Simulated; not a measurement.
The numbers below are computed, except where a source is named.
Exchange energies: the exact (Fock) value of the Kohn-Sham orbitals and density-functional approximations, in hartree. Species: Ra65+ [Ar] 3d5; Lr3+ [Rn] 5f14; Be2+ [He]; Ba [Xe] 6s2; Pb4+ [Xe] 4f14 5d10. Level of theory: non-relativistic Kohn-Sham, exchange-only LDA, spin-polarised, spherical densities, point nucleus (a radial shooting solver on a logarithmic mesh with Libxc functionals). Every spin shell is full or empty, so the densities are truly spherical. Functionals are evaluated on that one density, not self-consistently.

functional,Ra65+,Lr3+,Be2+,Ba,Pb4+
exact,-232.060,-519.140,-2.24076,-188.909,-358.006
LDA,-218.71,-501.72,-1.9270,-180.15,-344.45
revPBE,-231.28,-517.93,-2.2381,-188.36,-357.00
RPBE,-231.44,-518.07,-2.2434,-188.46,-357.12
OPTX,-234.41,-530.68,-2.2351,-191.43,-364.86
AM05,-220.09,-502.54,-1.9992,-180.70,-345.16
B86b,-231.78,-519.17,-2.2268,-188.90,-357.91
G96,-232.71,-521.78,-2.2404,-189.60,-359.60
EV93,-232.13,-516.33,-2.3381,-188.21,-356.10
APBE,-232.57,-520.29,-2.2406,-189.47,-358.77
revTPSS,-229.77,-514.70,-2.2454,-187.15,-354.72
SCAN,-232.29,-519.19,-2.2465,-189.16,-358.13
r2SCAN,-231.67,-518.02,-2.2465,-188.64,-357.31
Tao-Mo,-230.12,-514.99,-2.2486,-187.35,-354.95

Timing: 5 timed runs behind this took 0.05 to 0.31 s of wall time each (median 0.22 s), on one thread (processor not recorded).
